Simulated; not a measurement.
Effect of the nuclear size on neutral roentgenium, [Rn] 5f14 6d10 7s1. Method: Dirac Kohn-Sham, BLYP, spin-unpolarised, spherical densities, finite nucleus; Fermi nuclear charge, rms radius 6.05 fm; computed with a radial shooting solver on a logarithmic mesh with Libxc functionals. The rms radius is varied about that value; shifts are against it.

| rms radius (fm) | total energy shift (eV) | density at nucleus (e/bohr^3) | 1s1/2 shift (meV) | 2s1/2 shift (meV) | 6s1/2 shift (meV) | 6p1/2 shift (meV) | 7s1/2 shift (meV) | 6d5/2 shift (meV) | 7p1/2 (empty) shift (meV) |
|---|---|---|---|---|---|---|---|---|---|
| 4.9628 | -823 | 3.83e+07 | -294000 | -62100 | -308 | -44.0 | -32.1 | 5.70 | -1.31 |
| 5.5136 | -409 | 3.482e+07 | -146000 | -30800 | -153 | -21.9 | -15.9 | 2.83 | -0.653 |
| 6.0522 | 0 | 3.199e+07 | 0.000 | 0.000 | 0.000 | 0.000 | 0.000 | 0.000 | 0.000 |
| 6.5666 | 394 | 2.971e+07 | 141000 | 29700 | 147 | 21.2 | 15.3 | -2.73 | 0.633 |
| 7.2808 | 947 | 2.705e+07 | 339000 | 71200 | 352 | 51.2 | 36.7 | -6.56 | 1.53 |

Slopes of the eigenvalues against <r^2> in GHz/fm^2, as finite differences over the two radii next to the reference (eigenvalue slopes, not the field-shift constants of lines): 1s1/2 5460000, 2s1/2 1150000, 6s1/2 5700, 6p1/2 821, 7s1/2 594, 6d5/2 -106, 7p1/2 (empty) 24.4.

Run times: 5 timed runs behind this needed 0.3 s of wall time each, on one thread (processor not recorded).
